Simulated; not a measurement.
Values are calculated unless marked as measured or tabulated.
All-electron atom: C III in 1s1.5 2s2 3d0.5 (fractional occupations, a model configuration).

Code: a radial shooting solver on a logarithmic mesh with Libxc functionals. Model: Dirac Kohn-Sham, PBE, spin-unpolarised, spherical densities, finite nucleus; open shells fill j = l - 1/2 first; Fermi nuclear charge, rms radius 2.4702 fm.

Energy parts (hartree):
part                     energy
total                 -30.67539
kinetic                30.62981
electron-nucleus      -66.92833
Hartree                 9.10795
exchange-correlation   -3.48482

Orbitals (lengths in bohr, moments of r in powers of bohr; r(90%) holds 90 % of the orbital's charge):
orbital  occ.  eigenvalue (hartree)  r(90%)   <1/r>    <r^4>  small-component weight
1s1/2     1.5             -12.56041   0.470   5.785  0.02249                4.45e-04
2s1/2       2              -1.74865    1.95   1.152    6.124                6.99e-05
3d3/2     0.5              -0.37057    5.36  0.3457    335.9                1.44e-05
3d5/2       0              -0.37055    5.36  0.3457    336.0                1.44e-05

The highest occupied level is 3d3/2 at -10.084 eV. Summed over all electrons, <r^2> = 10.91 bohr^2, which gives a Langevin (diamagnetic) susceptibility term of -8.64 x 10^-6 cm^3/mol. The electron density at the nucleus is 107.8 e/bohr^3. The density falls to 0.001 e/bohr^3 at r = 3.44 bohr.

Run on one thread of a shared host, so times are rough (Arm Neoverse V2): 0.03 s of CPU time, 0.03 s wall, 12 iterations on 2189 mesh points.
